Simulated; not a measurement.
The numbers below are computed, except where a source is named.
Q: Coulomb parameter of the 6d shell of the bohrium ion Bh+ in the model configuration [Rn] 5f14 6d3 7s2 7p1, as a second difference U = [E(n + 1) + E(n - 1) - 2 E(n)] / (1)^2 with all orbitals relaxed. "Bare": the charge of the atom changes with n. "Screened": the 7p shell takes up the change at fixed total charge, which measures U(6d,6d) + U(7p,7p) - 2 U(6d,7p). Code: a radial shooting solver on a logarithmic mesh with Libxc functionals. Model: scalar-relativistic Kohn-Sham, SCAN, spin-unpolarised, spherical densities, finite nucleus; meta-GGA in the generalised Kohn-Sham scheme; Fermi nuclear charge, rms radius 5.97 fm (estimated from 0.836 A^(1/3) + 0.57 fm). Estimate both.

A: U(bare) = 9.517 eV, U(screened by 7p) = 1.509 eV, against the Slater integral F0(6d,6d) = 12.559 eV with frozen orbitals.

Timing: 5 timed runs behind this took 0.13 to 0.15 s of wall time each (median 0.14 s), on one thread (processor not recorded).
